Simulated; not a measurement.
All-electron atom: Bi in [Xe] 4f14 5d8 6s2 6p5 (not the ground configuration).

Calculated with a radial shooting solver on a logarithmic mesh with Libxc functionals: non-relativistic Kohn-Sham, RPBE, spin-polarised, spherical densities, point nucleus; open shells are filled with parallel spins first (spin-orbit coupling, left out, can overturn this in heavy ions); relativity is left out, which matters for an element this heavy.

Energy parts (Ry):
| part | energy |
|---|---|
| total | -40195.0259 |
| kinetic | 40185.8580 |
| electron-nucleus | -95549.3875 |
| Hartree | 15907.6860 |
| exchange-correlation | -739.1824 |

Orbitals (lengths in bohr, moments of r in powers of bohr):
| orbital | occ. | eigenvalue (Ry) | <r> | <r^2> |
|---|---|---|---|---|
| 1s up | 1 | -5956.219 | 0.01823 | 0.0004441 |
| 1s down | 1 | -5956.218 | 0.01823 | 0.0004441 |
| 2s up | 1 | -1007.470 | 0.07663 | 0.006880 |
| 2s down | 1 | -1007.448 | 0.07663 | 0.006880 |
| 2p up | 3 | -970.6529 | 0.06471 | 0.005068 |
| 2p down | 3 | -970.6361 | 0.06471 | 0.005068 |
| 3s up | 1 | -242.3426 | 0.1925 | 0.04221 |
| 3s down | 1 | -242.3333 | 0.1925 | 0.04221 |
| 3p up | 3 | -224.7898 | 0.1831 | 0.03875 |
| 3p down | 3 | -224.7803 | 0.1831 | 0.03874 |
| 3d up | 5 | -192.0607 | 0.1595 | 0.02966 |
| 3d down | 5 | -192.0459 | 0.1595 | 0.02966 |
| 4s up | 1 | -55.21374 | 0.4197 | 0.1982 |
| 4s down | 1 | -55.19823 | 0.4197 | 0.1982 |
| 4p up | 3 | -47.46704 | 0.4220 | 0.2018 |
| 4p down | 3 | -47.45012 | 0.4219 | 0.2018 |
| 4d up | 5 | -33.15755 | 0.4251 | 0.2081 |
| 4d down | 5 | -33.13679 | 0.4250 | 0.2080 |
| 4f up | 7 | -13.71371 | 0.4315 | 0.2212 |
| 4f down | 7 | -13.68896 | 0.4311 | 0.2206 |
| 5s up | 1 | -10.12491 | 0.9179 | 0.9413 |
| 5s down | 1 | -10.00199 | 0.9169 | 0.9395 |
| 5p up | 3 | -7.45264 | 0.9764 | 1.071 |
| 5p down | 3 | -7.32553 | 0.9757 | 1.070 |
| 5d up | 5 | -3.02504 | 1.165 | 1.552 |
| 5d down | 3 | -2.89616 | 1.167 | 1.561 |
| 6s up | 1 | -1.09183 | 2.271 | 5.800 |
| 6s down | 1 | -1.02182 | 2.296 | 5.937 |
| 6p up | 3 | -0.51302 | 2.739 | 8.568 |
| 6p down | 2 | -0.45766 | 2.799 | 8.982 |

The highest occupied level is 6p down at -6.227 eV. Spin moment in Bohr magnetons: 3. The density falls to 0.001 e/bohr^3 at r = 4.80 bohr. The electron density at the nucleus is 4.112e+05 e/bohr^3. The spin density at the nucleus is -0.344 e/bohr^3 (1s -0.091, 2s -0.253, 3s -0.206, 4s 0.297, 5s -1.230, 6s 1.138). Summed over all electrons, <r^2> = 83.59 bohr^2, which gives a Langevin (diamagnetic) susceptibility term of -66.2 x 10^-6 cm^3/mol.

The run behind this took 0.19 s of wall time on one thread (processor not recorded).
